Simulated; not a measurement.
Reactions of `N[C]([AlH2])=CC=O`.

Gas-phase electronic energies from the program, PBE0-D4/def2-TZVP geometries. CCSD(T)/CBS is the MP2 limit (def2-TZVPP, def2-QZVPP) plus CCSD(T) − MP2 in def2-TZVPP, frozen cores. This one scheme is used for every species, atoms too. Double bonds are as drawn, so ΔE can hold a change between cis and trans. Open shells (•) are unrestricted, without spin–orbit coupling. Spin–orbit coupling would lower the free atoms: a little for Al, C, O. Each species was taken in one conformer, which may not be the lowest.

Order these by ΔE at CCSD(T)/CBS, lowest first. (An estimate is asked.)
A. `N/[C]([AlH2])=C\C=O` + `BBO` → `BB[O][AlH2]` + `N/C=C/C=O`
B. `N/[C]([AlH2])=C\C=O` + CH₄ → `C/C=[C](\N)[AlH2]` + `C=O`
C. `N/[C]([AlH2])=C\C=O` → `C=C1[NH][AlH][CH2]O1`
D. `N/[C]([AlH2])=C\C=O` + `N[SiH2][SiH3]` → `[AlH2][NH][SiH2][SiH3]` + `N/C=C/C=O`
E. `N/[C]([AlH2])=C\C=O` → Al• + 3 C• + 6 H• + N• + O•
F. `N/[C]([AlH2])=C\C=O` + `[NH2][AlH2]` → `[AlH2][NH][AlH2]` + `N/C=C/C=O`
G. `N/[C]([AlH2])=C\C=O` + `OC[SiH2]O` → `O=CO[SiH2]CO` + `C=[C](N)[AlH2]`
H. `N/[C]([AlH2])=C\C=O` + `[SiH3]S` → `[AlH2][S][SiH3]` + `N/C=C/C=O`

A (-1.54 eV), H (-1.43 eV), D (-1.25 eV), F (-1.13 eV), C (-0.98 eV), G (-0.18 eV), B (+0.56 eV), E (+47.75 eV).

Largest T1 diagnostic: 0.018, for Al•.

Wall-clock times of runs on species here (4 to 13 atoms): PBE0-D4/def2-TZVPP single point (17 runs), 0.25 to 7.5 s each; PBE0-D4/def2-TZVP vibrational analysis (13 runs), 1.7 s to 4 min each. They ran on 2 to 4 threads of various Arm Neoverse and Intel Xeon processors (where recorded). Some hosts were shared, and the program was a development build.
